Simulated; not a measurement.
`[GeH3][CH]1[CH2][GaH]1` + H–F → `[F][GeH3]` + `[CH2]1[CH2][GaH]1` at 298.15 K and 1 bar (ligand exchange at a Ge–C bond).

Isolated molecules relaxed with PBE0-D4/def2-TZVP; ΔE leaves out vibrations. CBS: MP2 limit from def2 TZ/QZ plus the TZ coupled-cluster correction, frozen cores. This one scheme is used for every species. For Ga, Ge outer-core shells are correlated without core-valence functions, which leaves a few kJ/mol of doubt a bond. Scalar relativity is left out up to krypton.

```json
{"species": "`[GeH3][CH]1[CH2][GaH]1`", "CCSD(T)/CBS energy (Eh)": "-4080.30519", "H − E (kJ/mol)": "210.1", "S (J/(mol·K))": "352.2"}
{"species": "H–F", "CCSD(T)/CBS energy (Eh)": "-100.39570", "H − E (kJ/mol)": "33.5", "S (J/(mol·K))": "173.6"}
{"species": "`[F][GeH3]`", "CCSD(T)/CBS energy (Eh)": "-2177.72589", "H − E (kJ/mol)": "78.1", "S (J/(mol·K))": "252.0"}
{"species": "`[CH2]1[CH2][GaH]1`", "CCSD(T)/CBS energy (Eh)": "-2002.97474", "H − E (kJ/mol)": "166.0", "S (J/(mol·K))": "280.5"}
```

H − E and S are ideal-gas, rigid-rotor, harmonic terms from PBE0-D4/def2-TZVP, for one conformer and one mirror image of each species. 1 Eh = 2625.50 kJ/mol, R = 8.31446 J/(mol·K).

Task: By hand: ΔE, ΔH, ΔS and ΔG.

Result: ΔE = (-2177.72589) + (-2002.97474) − (-4080.30519) − (-100.39570) = 0.00026 Eh = 0.7 kJ/mol. Δ(H − E) = 78.1 + 166.0 − 210.1 − 33.5 = 0.5, so ΔH = 1.2 kJ/mol. ΔS = 252.0 + 280.5 − 352.2 − 173.6 = 6.7 J/(mol·K). ΔG = 1.2 − 298.15 × (6.7)/1000 = -0.8 kJ/mol.

Task: By hand: the equilibrium constant, and the temperature at which ΔG would vanish if ΔH and ΔS stayed fixed.

Result: log₁₀ K = −ΔG/(RT ln 10) = 0.1. ΔG = 0 at ΔH/ΔS = 179 K, though so small a ΔH makes that figure unsure.

TΔS isn't small against ΔH here. The sign of ΔG lies within the doubt. A doubt of 5 kJ/mol in ΔE shifts log₁₀ K by 0.9 here. Other conformers and mirror images would add mixing entropy, several J/(mol·K) or more a flexible species. These are equilibria of isolated gas molecules and say nothing of rates. Largest T1 diagnostic: 0.016 (customary marks: 0.02 for closed shells, 0.045 for open ones).

Wall-clock times of runs on species here (2 to 11 atoms): PBE0-D4/def2-TZVP relaxation (4 runs), 0.76 to 62 s each; PBE0-D4/def2-TZVP vibrational analysis (4 runs), 1.2 s to 3.8 min each. They ran on 2 to 4 threads of AMD EPYC 9B14 or Arm Neoverse V1 (where recorded). Some hosts were shared, so the times are rough. The program was a development build.
